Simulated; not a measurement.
All-electron atom: At in [Hg] 6p5.

Method: scalar-relativistic Kohn-Sham, r2SCAN, spin-polarised, spherical densities, finite nucleus; open shells are filled with parallel spins first (spin-orbit coupling, left out, can overturn this in heavy ions); meta-GGA in the generalised Kohn-Sham scheme; Fermi nuclear charge, rms radius 5.5391 fm; computed with a radial shooting solver on a logarithmic mesh with Libxc functionals.

Energy parts (eV):
| part | energy |
|---|---|
| total | -622124.91 |
| kinetic | 710290.96 |
| electron-nucleus | -1558456.76 |
| Hartree | 237243.53 |
| exchange-correlation | -11202.64 |

Orbitals (lengths in bohr, moments of r in powers of bohr; r(max) is where P^2 peaks):
orbital,occ.,eigenvalue (eV),<r>,r(max)
1s up,1,-95971.97,0.01529,0.009301
1s down,1,-95971.94,0.01529,0.009301
2s up,1,-17431.45,0.06430,0.05431
2s down,1,-17431.45,0.06430,0.05431
2p up,3,-14827.22,0.05883,0.04555
2p down,3,-14827.21,0.05883,0.04555
3s up,1,-4265.920,0.1658,0.1531
3s down,1,-4265.911,0.1658,0.1532
3p up,3,-3524.060,0.1684,0.1540
3p down,3,-3524.047,0.1684,0.1540
3d up,5,-2799.314,0.1529,0.1258
3d down,5,-2799.302,0.1529,0.1258
4s up,1,-1012.372,0.3632,0.3434
4s down,1,-1012.347,0.3632,0.3434
4p up,3,-768.4300,0.3880,0.3633
4p down,3,-768.4049,0.3880,0.3633
4d up,5,-495.0811,0.4062,0.3683
4d down,5,-495.0522,0.4062,0.3683
4f up,7,-196.5956,0.4179,0.3284
4f down,7,-196.5625,0.4178,0.3284
5s up,1,-189.8266,0.7910,0.7372
5s down,1,-189.7511,0.7912,0.7373
5p up,3,-119.5836,0.8961,0.8197
5p down,3,-119.5368,0.8962,0.8198
5d up,5,-40.6475,1.124,0.9636
5d down,5,-40.5472,1.121,0.9635
6s up,1,-20.2921,1.974,1.726
6s down,1,-19.5603,1.967,1.718
6p up,3,-7.2868,2.606,2.172
6p down,2,-6.5112,2.633,2.170

The highest occupied level is 6p down at -6.511 eV. The electron density at the nucleus is 3.805e+06 e/bohr^3 (large components only).

The calculation behind this took 0.23 s on one thread (processor not recorded).
